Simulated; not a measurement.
**Energy profile**

The step: C₃H₈BCl ([CH3][CH2][B]([CH3])[Cl]) → CH₂BCl ([CH2][B][Cl]) + C₂H₆ (CC); bonds formed: C2–H5; bonds broken: B1–C2, C4–H5 (atoms numbered as in the saddle structure below).

B1  (-0.126, 1.123, 0.103)
C2  (0.560, -0.501, 0.166)
C3  (-0.308, -1.650, 0.644)
C4  (0.092, 1.862, -1.107)
H5  (-0.331, 0.155, -0.693)
Cl6  (-1.077, 1.506, 1.549)
H7  (1.255, -0.191, 0.954)
H8  (1.180, -0.766, -0.695)
H9  (-0.988, -1.995, -0.139)
H10  (-0.910, -1.347, 1.502)
H11  (0.312, -2.496, 0.945)
H12  (0.671, 1.454, -1.931)
H13  (-0.329, 2.845, -1.298)
(Å)

Electronic energies by CCSD(T) at an estimated basis limit (MP2 extrapolated from triple and quadruple zeta, plus CCSD(T) − MP2 in triple zeta), on PBE0-D4/def2-TZVP structures; C3H8BCl, closed shell; no counterpoise correction. Computed with an electronic-structure code (basis: def2-TZVPP and def2-QZVPP); correlated methods freeze the cores. Extrapolation: Hartree–Fock as exp(−7.88 √X), correlation as X^−2.97.

**Question.** Give the profile in kcal/mol, counted from the start structure. (Judge from chemistry; the value comes from the calculation.)

**Answer.** By the calculation:
| point | kcal/mol |
| --- | --- |
| start structure | 0.00 |
| saddle | 70.51 |
| end structure | 53.30 |
| separated: CH2BCl (linked as [CH2][B][Cl]; B1, C4, Cl6, H12, H13; singlet) + C2H6 (linked as [CH3][CH3]; C2, C3, H5, H7, H8, H9, H10, H11; singlet) | 55.10 |

No T1 diagnostic of these runs exceeds 0.013. The restricted Hartree–Fock reference is unstable towards an unrestricted one at one or more of these structures.

For scale, one of the runs: CCSD(T)/def2-TZVPP, 278 basis functions, launched by `dft run in.yaml --threads 8 --pin off --events-out ev --progress --plain --max-ram 19148MiB`. The run took 36 s on 8 CPU threads of an AMD EPYC 9R45 (shared host), with 7.9 GiB of host memory at its peak.
